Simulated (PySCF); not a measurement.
**Bond curve of AtPb**

Set-up: basis At cc-pVDZ-PP with ECP60, Pb cc-pVDZ-PP with ECP60; scalar-relativistic core potentials; PySCF 2.14. Energies in eV from At + Pb in their ground configurations at the same level. All curves are PBE0. state 1: ²Π (doublet), unpaired electrons π ↑; state 2: ⁴Σ⁻ (quartet), unpaired electrons σ ↑, π ↑↑, a second solution, started from another occupation.

```json
{"R (Å)": "2.501", "state 1": "-1.727", "state 2": "1.4525"}
{"R (Å)": "2.617", "state 1": "-2.307", "state 2": "0.8663"}
{"R (Å)": "2.733", "state 1": "-2.613", "state 2": "0.5081"}
{"R (Å)": "2.821", "state 1": "-2.718", "state 2": "0.3371"}
{"R (Å)": "2.908", "state 1": "-2.745", "state 2": "0.2224"}
{"R (Å)": "2.995", "state 1": "-2.716", "state 2": "0.1464"}
{"R (Å)": "3.112", "state 1": "-2.614", "state 2": "0.0845"}
{"R (Å)": "3.257", "state 1": "-2.425", "state 2": "0.0454"}
{"R (Å)": "3.431", "state 1": "-2.151", "state 2": "0.0274"}
{"R (Å)": "3.664", "state 1": "-1.763", "state 2": "0.0231"}
```

Problem. Put a parabola through the three lowest points of the state 1 curve and estimate Re, k and ωe (reduced mass 104.5 u; 1 eV/Å² = 0.16022 mdyn/Å; ωe = 1302.8·√(k/μ) cm⁻¹).

Solution. Through R = 2.821, 2.908, 2.995 Å the second-order coefficient is 3.70 eV/Å², so Re ≈ 2.906 Å, k ≈ 1.19 mdyn/Å and ωe ≈ 139 cm⁻¹. A polynomial fit of higher order to the unrounded PBE0 energies gives Re = 2.902 Å, k = 1.21 mdyn/Å, ωe = 140 cm⁻¹; anharmonicity and rounding make the difference.

The higher-order fit for each curve: state 1: Re = 2.902 Å, ωe = 140 cm⁻¹, De = 2.75 eV. State 2 gave no clean fit.

These are scalar-relativistic numbers at best; spin–orbit coupling would shift them, the dissociation energy most. Counting both spins, an empty level lies below a filled one in some of these solutions, because spin and occupation are held. The state is the lowest determinant that a PBE0 search found; another state may lie lower at other levels.
